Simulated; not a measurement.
Ta(CH2)Cl3 (CH₂Cl₃Ta). The state is a triplet with charge 0. Geometry r2SCAN-D4/def2-SVP, that of the neutral singlet; atoms count from 1.

```xyz
7

Ta   -0.252   -0.172    0.658
C     0.460    0.130   -1.089
H    -0.148    0.045   -2.004
H     1.492    0.481   -1.260
Cl    1.541   -0.701    1.984
Cl   -1.981   -1.653    0.382
Cl   -1.112    1.871    1.328
```

In the def2 sets Ta takes a core potential; there is no spin–orbit coupling. At PBE0-D4/def2-TZVP a singlet of charge 0 lies 1.88 eV below the triplet at the same geometry.

**Question.** Estimate the Mulliken populations from the PBE0/def2-TZVP orbitals of the program.

**Answer.** 
```
atom  charge (e)  spin (α − β)  d electrons
 Ta1        0.98          1.07         3.05
  C2       -0.35          0.79            –
  H3        0.17          0.01            –
  H4        0.17          0.01            –
 Cl5       -0.33          0.03            –
 Cl6       -0.33          0.03            –
 Cl7       -0.32          0.06            –
```
Mulliken values depend strongly on the basis.

**Question.** Where does the spin sit?

**Answer.** Summed by element: Ta 1.07, C 0.79, H 0.01, Cl 0.13, of 2 unpaired in all. Largest on single atoms: Ta1 1.07, C2 0.79, Cl7 0.06.

**Question.** And the Mayer bond orders between heavy atoms (over 0.3)?

**Answer.** Ta1–C2 1.32 (1.91 Å); Ta1–Cl5 1.14 (2.29 Å); Ta1–Cl6 1.14 (2.29 Å); Ta1–Cl7 1.14 (2.32 Å).
